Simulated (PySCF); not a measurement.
Level of theory: B3LYP-D3(BJ)/def2-TZVP // PBE0-D4/def2-SVP run with PySCF. Gas-phase values, no solvent. One relaxed conformer stands for a flexible species; it need not be the lowest. B3LYP has the VWN-RPA correlation part, as in Gaussian. 

Reference species: [In(F)3(NH3)] (neutral, multiplicity 1).

```yaml
S1 oscillator strength: 0.000
HOMO–LUMO gap: 7.52 eV
```

Changed species: [In(F)3(O(CH3)2)] (adduct with O(CH3)2; the reference has adduct with NH3).

Predict the effect on the S1 oscillator strength and HOMO–LUMO gap.

the S1 oscillator strength hardly moves; the HOMO–LUMO gap falls by 0.74 eV, to 6.78 eV.
